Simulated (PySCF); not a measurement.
HBCl₂S (SMILES SB(Cl)Cl), singlet, geometry from GFN2-xTB.

Here is a job for PySCF.
```python
from pyscf import gto, scf, dft
from pyscf.prop import polarizability

mol = gto.M(
    atom='''
B     0.023367   -0.013659    0.006221
Cl    1.611089   -0.650222   -0.196940
Cl   -0.831844   -0.308753    1.485270
S    -0.717872    0.947824   -1.325068
H    -1.878055    1.205700   -0.731630
''',
    basis='cc-pvdz',
    charge=0,
    spin=0,
    verbose=4,
)

mf = dft.RKS(mol)
mf.xc = 'pbe0'
mf.kernel()
alpha = mf.Polarizability().polarizability()[2, 2]
print('alpha_zz =', alpha)
```

**Question.** What does this run give for the polarisability along z, nuclear repulsion energy, dipole moment, HOMO-LUMO gap, number of basis functions, HOMO energy?

**Answer.** 
```json
{
 "polarisability_along_z": "50.4 bohr³",
 "nuclear_repulsion_energy": "233.6863 Eh",
 "dipole_moment": "1.14 D",
 "HOMO-LUMO gap": "7.15 eV",
 "number_of_basis_functions": "73",
 "HOMO energy": "-8.22 eV"
}
```
